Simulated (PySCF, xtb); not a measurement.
In(Cl)2(OH)(OH2) (Cl2H3InO2), SMILES O.[Cl][In]([OH])[Cl] (of its parts, which are bonded in the computed structure), neutral, multiplicity 1.

GFN2-xTB (xtb) at its own geometry gives an orbital gap of 3.61 eV and a dipole moment of 2.54 D.

Geometry optimised at B3LYP-D3(BJ)/def2-SVP. The structure was generated by enumeration; whether it is a known compound was not checked. The def2 effective core potentials stand for the cores of In; spin–orbit coupling is left out. Other conformers were not sampled.

Task: What does ωB97X/def2-TZVP (PySCF) give? (An estimate is asked for; the answer gives what the named calculation found.)

Result: gap 11.16 eV (levels -11.37 and -0.21 eV), dipole 3.06 D.
